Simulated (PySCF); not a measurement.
Structure problem from calculated spectra and properties.

Formula: C3H10BN.

* XPS: B1s 194.9, C1s 289.7 (×2), C1s 291.6, N1s 404.7 eV [ΔSCF SCAN, pcX-2 on the ionised atom, pcseg-1 elsewhere, spin-free X2C]
* 13C NMR: chemical shifts (computed TMS as zero) by class: 31.9 (1 C), 5.2 (2 C) ppm [GIAO PBE0/pcSseg-1]
* Couplings: largest of the computed one-bond spin–spin couplings (means over like bonds): 13C–1H +139.4 (×3), 13C–1H +123.0 (×6), 15N–1H -82.4, 13C–11B +58.1 (×2), 15N–11B -29.3, 15N–13C -12.0 Hz [B3LYP/pcJ-1, spin–dipole term left out for some pairs]
* Polarisability: 61.8 au [CAM-B3LYP/def2-SVPD]
* UV, strongest line: among the 10 lowest singlet transitions: S4 at 7.88 eV (157 nm, f = 0.276) [TDDFT CAM-B3LYP/def2-SVPD]
* Rotational structure: rotational constants A, B, C: 7.122, 3.463, 2.436 GHz [PBE0-D3(BJ)/def2-SVP]

The electronic properties come from PySCF, for the isolated species, density fitting. Levels stand in brackets. Geometry: PBE0-D3(BJ)/def2-SVP; no solvent, vibrations or thermal averaging. NMR classes are plain means over equivalent atoms (diastereotopic ones count apart unless rotation or inversion swaps them), as if these changed places fast.

Question: Give a SMILES that accounts for the data.

Answer: Numbering: `[CH3:1][NH:2][B:3]([CH3:4])[CH3:5]`. 3 carbons fall into 2 classes; from least to most shielded: N-methyl carbon [C1] (31.9 ppm), sp3 carbon bound to boron [C4/C5] (5.2 ppm, 2 C, up to 8.4 ppm apart in this geometry). The couplings run between: +139.4 Hz, N-methyl carbon [C1] and its hydrogen (with 2 like pairs); +123.0 Hz, sp3 carbon bound to boron [C4] and its hydrogen (with 5 like pairs); -82.4 Hz, boron-bound nitrogen [N2] and its hydrogen; +58.1 Hz, sp3 carbon bound to boron [C4] and three-coordinate boron [B3] (with 1 like pair); -29.3 Hz, boron-bound nitrogen [N2] and three-coordinate boron [B3]; -12.0 Hz, boron-bound nitrogen [N2] and N-methyl carbon [C1]. The core levels belong to: B1s 194.9 eV, three-coordinate boron [B3]; C1s 289.7 eV, sp3 carbon bound to boron [C4/C5]; C1s 291.6 eV, N-methyl carbon [C1]; N1s 404.7 eV, boron-bound nitrogen [N2]. One atom of each topological class was ionised and stands for its class. The hole state at 194.9 eV has ⟨S²⟩ = 0.84 against 0.75, so that value is less sure. By its constants the optimised geometry is an asymmetric top. Structure: `CNB(C)C`. Computed isomers that give other values at the same levels: `CCB(C)N` (13C chemical shifts (computed TMS as zero) by class: 16.8 (1 C), 9.3 (1 C), 2.7 (1 C) ppm); `CCCBN` (13C chemical shifts (computed TMS as zero) by class: 25.4 (1 C), 19.1 (1 C), 18.9 (1 C) ppm); `BNC(C)C` (13C chemical shifts (computed TMS as zero) by class: 54.3 (1 C), 27.9 (2 C) ppm). The assignments are read from this structure; whether some other isomer fits the data as well wasn't checked.

Conformer computed: `[CH3:1][NH:2][B:3]([CH3:4])[CH3:5]`: C1–N2–B3–C4 0°.

Timing: 8 timed runs behind this (inputs of 15 atoms) took 9.3 to 63 s of wall time each (median 23 s), on one thread of Arm Neoverse N1 or Arm Neoverse V2. For example: PBE0/pcSseg-1 NMR shielding (4 runs), 9.3 to 21 s each; B3LYP/pcJ-1 indirect spin-spin coupling, 34 s; PBE0-D3(BJ)/def2-SVP geometry optimisation, 45 s; TDDFT CAM-B3LYP/def2-SVPD, 63 s. This isn't a like-for-like benchmark. The hosts were shared with other jobs, which can slow a run.
